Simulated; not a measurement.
Species: Lu. Configuration: [Xe] 4f14 5d1 6s2.

All-electron calculation, Dirac Kohn-Sham, PW91, spin-unpolarised, spherical densities, point nucleus; open shells fill j = l - 1/2 first. Program: a radial shooting solver on a logarithmic mesh with Libxc functionals.

Energy parts (hartree):
total: -14582.6341
kinetic: 16259.1737
electron-nucleus: -36267.6020
Hartree: 5729.4892
exchange-correlation: -303.6949

Orbitals (lengths in bohr, moments of r in powers of bohr; r(max) is where P^2 peaks; r(90%) holds 90 % of the orbital's charge):
| orbital | occ. | eigenvalue (hartree) | r(max) | r(90%) |
|---|---|---|---|---|
| 1s1/2 | 2 | -2321.451 | 0.01213 | 0.0351 |
| 2s1/2 | 2 | -394.9127 | 0.06948 | 0.127 |
| 2p1/2 | 2 | -376.9107 | 0.05192 | 0.112 |
| 2p3/2 | 4 | -335.8271 | 0.05844 | 0.122 |
| 3s1/2 | 2 | -89.48591 | 0.1960 | 0.312 |
| 3p1/2 | 2 | -81.52830 | 0.1838 | 0.304 |
| 3p3/2 | 4 | -72.76562 | 0.1973 | 0.324 |
| 3d3/2 | 4 | -59.26733 | 0.1552 | 0.296 |
| 3d5/2 | 6 | -57.35445 | 0.1589 | 0.301 |
| 4s1/2 | 2 | -17.80766 | 0.4465 | 0.687 |
| 4p1/2 | 2 | -14.56860 | 0.4474 | 0.706 |
| 4p3/2 | 4 | -12.57399 | 0.4761 | 0.754 |
| 4d3/2 | 4 | -7.25169 | 0.4758 | 0.814 |
| 4d5/2 | 6 | -6.88762 | 0.4850 | 0.831 |
| 5s1/2 | 2 | -2.23513 | 1.044 | 1.69 |
| 5p1/2 | 2 | -1.34110 | 1.134 | 1.94 |
| 5p3/2 | 4 | -1.08826 | 1.224 | 2.12 |
| 4f5/2 | 6 | -0.38002 | 0.4658 | 1.23 |
| 4f7/2 | 8 | -0.32404 | 0.4712 | 1.27 |
| 6s1/2 | 2 | -0.17096 | 3.065 | 5.42 |
| 5d3/2 | 1 | -0.07041 | 1.807 | 4.85 |
| 5d5/2 | 0 | -0.05890 | 1.887 | 5.20 |

The highest occupied level is 5d3/2 at -1.916 eV. The density falls to 0.001 e/bohr^3 at r = 5.05 bohr. Summed over all electrons, <r^2> = 73.78 bohr^2, which gives a Langevin (diamagnetic) susceptibility term of -58.4 x 10^-6 cm^3/mol. For comparison, the ionisation energy in NIST's Atomic Spectra Database is 5.426 eV (measured). In exact Kohn-Sham theory the highest level is minus the ionisation energy, but local and semilocal functionals leave it too shallow, through self-interaction and a potential that decays too fast; potentials with the right tail come closer.

Beside tabulated values, note that spin-unpolarised runs miss the spin-polarisation part of the exchange energy of open shells.

The run behind this needed 0.16 s on one thread (processor not recorded).
